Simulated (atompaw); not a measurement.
## Scattering properties, PAW (atompaw) potential for indium

* Element: In (Z = 49)
* Generator: atompaw 4.2.0.5
* Type: PAW
* Functional: LDA (PW92)
* Relativity: scalar-relativistic
* Frozen core: [Kr] 4d10
* Valence charge: 3
* Reference configuration: 5s2 5p1
* Partial waves: 5s (bound): rc 1.15 bohr; 5s channel at 4.05 Ry: rc 1.15 bohr; 5p (bound): rc 2.95 bohr; 5p channel at 0.45 Ry: rc 2.95 bohr; 5d channel at 0.25 Ry: rc 2.95 bohr
* Local potential: ultrasoft scheme with l = 3 at 0.5 Ry, radius 1.95 bohr
* Core correction: smooth core density matched at 2.55 bohr
* Augmentation charge: besselshape compensation charge, radius 2.15 bohr; PAW radius 2.95 bohr; waves and projectors: custom polynom2 7 10 vanderbiltortho

The phase is arctan(r·u′/u) with u = r·R(r), unwrapped; energies in Ry, scanned from -3 to 5 Ry. A pole is an energy at which the radial function vanishes at the test radius. The pseudo phase is shifted by a multiple of π to meet the all-electron one at the reference energy, and phase errors are pseudo minus all-electron; the curves can meet again beyond the range given. Levels narrower than the energy grid can be missing from the lists of poles.

Problem. For each channel, where are the poles, and over which energies does the pseudopotential scatter like the atom?

Solution.

```tsv
channel	radius (bohr)	reference energy (Ry)	poles, all-electron	poles, pseudo	unbroken range about the reference energy with phases within 0.05 rad	phase error 1 Ry above the reference energy (rad)
s	2.97	-0.62	0.24	0.24	the whole range	+0.000
p	2.97	-0.20	1.25	1.24, 2.41	below 2.0	-0.000
d	2.97	0.25	-1.33, 3.11	1.31, 4.64	-1.0 to 0.6	-0.773
```

Note: ghost state, extra bound levels that the all-electron valence spectrum of the same l lacks: s at -90.9 eV. A true bound ghost makes a file unfit for plane-wave use.

Phases in the s channel:

| E (Ry) | all-electron | pseudo |
| --- | --- | --- |
| -3.00 | 1.338 | 1.338 |
| -2.76 | 1.323 | 1.323 |
| -2.52 | 1.303 | 1.303 |
| -2.28 | 1.278 | 1.279 |
| -2.04 | 1.245 | 1.245 |
| -1.80 | 1.198 | 1.198 |
| -1.56 | 1.124 | 1.124 |
| -1.32 | 0.992 | 0.992 |
| -1.08 | 0.698 | 0.698 |
| -0.84 | -0.075 | -0.074 |
| -0.60 | -0.948 | -0.948 |
| -0.36 | -1.300 | -1.299 |
| -0.12 | -1.453 | -1.453 |
| 0.12 | -1.539 | -1.539 |
| 0.36 | -1.598 | -1.598 |
| 0.60 | -1.644 | -1.644 |
| 0.84 | -1.684 | -1.684 |
| 1.08 | -1.723 | -1.722 |
| 1.32 | -1.764 | -1.763 |
| 1.56 | -1.811 | -1.810 |
| 1.80 | -1.870 | -1.870 |
| 2.04 | -1.952 | -1.952 |
| 2.28 | -2.078 | -2.077 |
| 2.52 | -2.297 | -2.295 |
| 2.76 | -2.719 | -2.716 |
| 3.00 | -3.384 | -3.381 |
| 3.24 | -3.918 | -3.917 |
| 3.48 | -4.200 | -4.200 |
| 3.72 | -4.353 | -4.352 |
| 3.96 | -4.445 | -4.445 |
| 4.20 | -4.507 | -4.507 |
| 4.44 | -4.552 | -4.552 |
| 4.68 | -4.586 | -4.586 |
| 4.92 | -4.613 | -4.613 |

Timing: the atompaw run behind this took 2.7 s on one thread (processor not recorded).
